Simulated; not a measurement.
A further run on Ta(NEt)F3 (C2H5F3NTa).

```yaml
crystal:
  periodic: [false, false, false]
  atoms:
    - {symbol: Ta, position_ang: [0.485188, 0.035924, -2.160988]}
    - {symbol: N, position_ang: [0.517259, 0.011224, -0.388699]}
    - {symbol: C, position_ang: [0.473023, -0.009269, 1.040646]}
    - {symbol: C, position_ang: [-0.959018, -0.033306, 1.584022]}
    - {symbol: H, position_ang: [1.033760, -0.897944, 1.413237]}
    - {symbol: H, position_ang: [1.013306, 0.881307, 1.438096]}
    - {symbol: H, position_ang: [-0.956721, -0.048694, 2.692832]}
    - {symbol: H, position_ang: [-1.521093, 0.862188, 1.250402]}
    - {symbol: H, position_ang: [-1.500511, -0.931830, 1.225443]}
    - {symbol: F, position_ang: [2.297240, 0.047549, -2.731032]}
    - {symbol: F, position_ang: [-0.444267, 1.615860, -2.659900]}
    - {symbol: F, position_ang: [-0.438156, -1.533011, -2.704070]}
basis:
  gaussian: {orbitals: def2-SVP, final_grid: {core_spheres: 8, valence_spheres: 7, degree: 23}}
hamiltonian: {xc: {name: BLYP}, dispersion: d3bj, pseudopotentials: {relativity: none}}
scf: {omitted_lower_state_checks: [starts]}
```

```sh
$ dft run in.yaml --threads 4 --pin off --events-out ev --progress --plain --max-ram 8704MiB
```

Output, abridged:

```
Functional definition: BLYP
1526 factors; their error is unknown
mean field evaluation 1: about -13319.3621 eV, gradient 1.1e2 eV
mean field evaluation 2: about -12987.1523 eV, gradient 3.3e2 eV
mean field evaluation 4: about -13337.5770 eV, gradient 5.3e1 eV
mean field evaluation 8: about -13343.2096 eV, gradient 1.1e0 eV
mean field evaluation 16: about -13343.1275 eV, gradient 3.4e-3 eV
mean field -13343.12751370 eV, -490.3508918317 hartree, gradient 3.8e-5 eV, S^2 0.000000; 0 other end points of the search recorded, 0 dependent functions left out
reference -13343.12801478 eV, -490.3509102460 hartree; 32, 32 occupied and 109, 109 virtual orbitals, 1526 factors
Total energy: -13343.65294285 eV, -490.3702009968 hartree
Checks for a lower state left out: starts
```

Hardware: 4 threads of Arm Neoverse V1 on a shared host. Wall time 1.1 s.

In the def2 sets Ta takes a core potential; there is no spin–orbit coupling.
